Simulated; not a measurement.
Exchange energies: the exact (Fock) value of the Kohn-Sham orbitals and density-functional approximations, in hartree. Species: Tl3+ [Xe] 4f14 5d10; Mn [Ar] 3d5 4s2; Fr [Rn] 7s1; Si2+ [Ne] 3s2. All-electron calculation, non-relativistic Kohn-Sham, exchange-only PBE, spin-polarised, spherical densities, point nucleus. Program: a radial shooting solver on a logarithmic mesh with Libxc functionals. Every spin shell is full or empty, so the densities are truly spherical. Functionals are evaluated on that one density, not self-consistently.

functional,Tl3+,Mn,Fr,Si2+
exact,-351.435,-50.8406,-394.275,-19.7313
LDA,-338.09,-47.582,-379.67,-18.089
revPBE,-350.49,-50.856,-393.09,-19.735
RPBE,-350.60,-50.909,-393.21,-19.768
PW91,-351.54,-50.939,-394.29,-19.724
SOGGA,-345.08,-49.431,-387.23,-19.019
B86b,-351.38,-50.997,-394.09,-19.772
EV93,-349.61,-51.201,-391.98,-20.053
APBE,-352.23,-51.219,-395.02,-19.879
TPSS,-349.89,-50.978,-392.36,-19.798
revTPSS,-348.24,-50.601,-390.59,-19.669
SCAN,-351.59,-51.048,-394.31,-19.787
r2SCAN,-350.79,-50.908,-393.37,-19.740
MS2,-349.06,-50.835,-391.49,-19.777
TASK,-345.09,-49.455,-387.20,-19.131
MVS,-351.71,-50.857,-394.40,-19.684

Time and hardware: 4 timed runs behind this needed 0.12 to 0.32 s of wall time each, on one thread (processor not recorded).
